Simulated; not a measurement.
Question: All-electron calculation, Dirac Kohn-Sham, PBE, spin-unpolarised, spherical densities, point nucleus; open shells fill j = l - 1/2 first. Program: a radial shooting solver on a logarithmic mesh with Libxc functionals. Each species is in its NIST ground configuration. Rank Se2+, Te2+, Po2+, O2+, S2+ by Delta-SCF ionisation energy (eV), largest first.

Answer: O2+ 53.897, S2+ 34.107, Se2+ 31.166, Po2+ 27.574, Te2+ 27.537.

Cost: 10 timed runs behind this needed 0.06 to 0.26 s of wall time each (median 0.14 s), on one thread (processor not recorded).
